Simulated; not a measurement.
Species: Cf47+. Configuration: [Kr] 4d10 4f5 (the NIST ground configuration). Method: Dirac Kohn-Sham, exchange-only PBE, spin-unpolarised, spherical densities, finite nucleus; open shells fill j = l - 1/2 first; Fermi nuclear charge, rms radius 5.84 fm (estimated from 0.836 A^(1/3) + 0.57 fm); computed with a radial shooting solver on a logarithmic mesh with Libxc functionals.

Normalised radial functions P(r) = r R(r) (large component), r in bohr:

```
   r/bohr * 4s1/2, o 4p1/2, + 4p3/2 (the largest magnitude, 2.21, reaches the edge; | marks zero, & curves that meet)
0.0009349                             +o  *
  0.00134                             +o   *
 0.001921                             + o   *
 0.002753                             |+o    *
 0.003946                             |+ o    *
 0.005656                             | +  o  *
 0.008106                             |   + *o
  0.01162                             | *   +  o
  0.01665                          *  |        + o
  0.02368                    *        |          +o
  0.03394                 *           |       o  +
  0.04865                       *    o|    +
  0.06973                 o     +     |      *
  0.09995             &               |                *
   0.1433                    +      o |     *
   0.2053          *                  |            +       o
   0.2943  *                          |                         &
   0.4218                *            |            o   +
   0.6046                           * | o +
   0.8667                             &
```

4s1/2: eigenvalue -3651.7 eV, 3 radial nodes at r = 0.0138, 0.0581, 0.156 bohr, <r> = 0.277 bohr, 90 % of the charge inside 0.395 bohr. 4p1/2: eigenvalue -3475.4 eV, 2 radial nodes at r = 0.0477, 0.148 bohr, <r> = 0.273 bohr, 90 % of the charge inside 0.394 bohr. 4p3/2: eigenvalue -3098.6 eV, 2 radial nodes at r = 0.0584, 0.169 bohr, <r> = 0.305 bohr, 90 % of the charge inside 0.437 bohr.

Run time: the calculation behind this took 0.12 s on one thread (processor not recorded).
